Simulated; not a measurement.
C$_{4}$H$_{12}$AlN, SMILES `CC(C)(C)[NH][AlH2]`. The species carries charge 0 and has multiplicity 1. All single points use the PBE0-D4/def2-TZVP geometry.

```xyz
18

C    -1.658    0.180   -0.530
C    -0.233   -0.225   -0.154
C    -0.165   -1.743    0.014
C     0.723    0.206   -1.255
N     0.143    0.422    1.098
Al    1.415    1.552    1.591
H    -1.976   -0.305   -1.456
H    -1.724    1.262   -0.663
H    -2.361   -0.108    0.258
H     0.850   -2.052    0.275
H    -0.461   -2.257   -0.904
H    -0.835   -2.072    0.814
H     1.752   -0.075   -1.016
H     0.453   -0.271   -2.200
H     0.693    1.289   -1.402
H    -0.488    0.140    1.839
H     1.378    1.956    3.123
H     2.492    2.101    0.570
```

What is the dipole moment at PBE/def2-TZVPP? (Best estimate.)

The calculation gave: 1.54 D, with components (-1.01, -0.97, -0.65) D in this frame, pointing from negative to positive charge.

And with r2SCAN, B3LYP, ωB97M-V? (Estimate.)

The program gave: r2SCAN 1.51 D, B3LYP 1.40 D, ωB97M-V 1.35 D.

Give the Mulliken charges with PBE, ωB97M-V, r2SCAN in def2-TZVPP. (Best estimate.)

The program gave:
| atom | PBE | ωB97M-V | r2SCAN |
| --- | --- | --- | --- |
| C1 | -0.26 | -0.29 | -0.19 |
| C2 | 0.25 | 0.04 | 0.35 |
| C3 | -0.26 | -0.29 | -0.19 |
| C4 | -0.27 | -0.35 | -0.21 |
| N5 | -0.24 | -0.26 | -0.37 |
| Al6 | 0.25 | 0.30 | 0.40 |
| H7 | 0.07 | 0.10 | 0.04 |
| H8 | 0.08 | 0.11 | 0.05 |
| H9 | 0.07 | 0.10 | 0.04 |
| H10 | 0.08 | 0.11 | 0.05 |
| H11 | 0.07 | 0.10 | 0.04 |
| H12 | 0.07 | 0.10 | 0.04 |
| H13 | 0.09 | 0.13 | 0.06 |
| H14 | 0.07 | 0.11 | 0.04 |
| H15 | 0.09 | 0.13 | 0.06 |
| H16 | 0.11 | 0.09 | 0.12 |
| H17 | -0.12 | -0.11 | -0.15 |
| H18 | -0.13 | -0.12 | -0.16 |

B3LYP here is the variant with VWN-RPA as its local correlation; programs differ in this.

Wall times of runs on this molecule (18 atoms): PBE0-D4/def2-TZVPP single point, 7.5 s; B97M-V/def2-TZVPP single point, 21 s; wB97M-V/def2-TZVPP single point, 28 s; PBE0-D4/def2-TZVP relaxation, 35 s. They ran on 4 threads of Arm Neoverse V1. The hosts were shared, and the program was a development build.
